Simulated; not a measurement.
Pb V, 78 electrons, occupied as [Xe] 4f14 5d10.

Method: Dirac Kohn-Sham, PBE, spin-unpolarised, spherical densities, finite nucleus; Fermi nuclear charge, rms radius 5.5012 fm; computed with a radial shooting solver on a logarithmic mesh with Libxc functionals.

Energy parts (hartree):
part                       energy
total                 -20919.1348
kinetic                24324.3821
electron-nucleus      -52806.1313
Hartree                 7951.6083
exchange-correlation    -388.9939

Orbitals (lengths in bohr, moments of r in powers of bohr; <r^-3> diverges for s and p1/2):
orbital  occ.  eigenvalue (hartree)  <1/r>  <r^-3>
1s1/2       2             -3232.445  101.2       -
2s1/2       2             -578.9517  25.04       -
2p1/2       2             -556.2961  25.01       -
2p3/2       4             -475.8407  19.97   23390
3s1/2       2             -140.1215  9.185       -
3p1/2       2             -129.8384  9.099       -
3p3/2       4             -111.8881  7.780    5523
3d3/2       4             -94.89135  7.680   969.3
3d5/2       6             -91.07096  7.387   791.2
4s1/2       2             -32.89891  3.901       -
4p1/2       2             -28.43692  3.792       -
4p3/2       4             -24.04283  3.336    1358
4d3/2       4             -16.75179  3.139   216.3
4d5/2       6             -15.93146  3.036   172.4
5s1/2       2              -6.79477  1.619       -
4f5/2       6              -6.49445  2.696   37.89
4f7/2       8              -6.30948  2.657   35.90
5p1/2       2              -5.27046  1.498       -
5p3/2       4              -4.44748  1.331   250.6
5d3/2       4              -2.32492  1.057   27.05
5d5/2       6              -2.22479  1.021   21.10

The highest occupied level is 5d5/2 at -60.540 eV. The electron density at the nucleus is 2.736e+06 e/bohr^3. For comparison, the ionisation energy in NIST's Atomic Spectra Database is 68.8 eV (semi-empirical). In exact Kohn-Sham theory the highest level is minus the ionisation energy, but local and semilocal functionals leave it too shallow, through self-interaction and a potential that decays too fast; potentials with the right tail come closer. Summed over all electrons, <r^2> = 34.00 bohr^2, which gives a Langevin (diamagnetic) susceptibility term of -26.9 x 10^-6 cm^3/mol. The density falls to 0.001 e/bohr^3 at r = 3.01 bohr.

Timing: the run behind this took 0.16 s of wall time on one thread (processor not recorded).
